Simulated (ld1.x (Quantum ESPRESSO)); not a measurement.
Building the PAW potential for V (PBE, scalar-relativistic).

V, PAW, made with ld1.x (Quantum ESPRESSO) 7.5 (PBE, scalar-relativistic). Core [Ne] 3s2, reference 3p6 3d3 4s1 4p1. Waves: 4s (bound): rcut 2.75, rcutus 3.00 bohr; 4s channel at 0.35 Ry: rcut 2.75, rcutus 3.00 bohr; 3p (bound): rcut 1.55, rcutus 2.00 bohr; 4p (bound): rcut 1.55, rcutus 2.00 bohr; 3d (bound): rcut 1.70, rcutus 2.05 bohr; 3d channel at 4.85 Ry: rcut 1.70, rcutus 2.05 bohr. Local part: all-electron potential smoothed inside 2.90 bohr (lloc = -1). Core correction: a·sin(br)/r model core, default radius (core density twice the valence density). Augmentation charge: BESSEL, radius 1.45 bohr.

All-electron outer shells of the reference configuration (PBE, scalar-relativistic, ld1.x):

```csv
shell,level (eV),outermost node (bohr),outermost maximum (bohr)
2p,-504.53,–,0.21
3s,-71.66,0.38,0.82
3p,-45.46,0.35,0.84
3d,-6.50,–,0.90
4s,-5.53,1.17,2.72
4p,-2.10,1.30,3.54
```

What the tests gave:

- Cutoffs needed: 30 Ry and 45 Ry (the cutoffs (Ry, on a coarse ladder) from which the occupation-weighted sum of valence levels, in a spherical-Bessel basis at the reference potential, stays within 10 and 1 mRy of its value at 400 Ry)
- Ghost test: no extra level below or beside the all-electron valence levels (s, p, d, f tested) (spherical-Bessel basis up to 400 Ry, 20 bohr box)
- Configuration tests: test run stopped at test 1 of 7 (negative rho)
- Lowest eigenvalue of the overlap operator: 0.09 (p channel)

Generation and tests took about 1 s on one core of a shared server CPU.
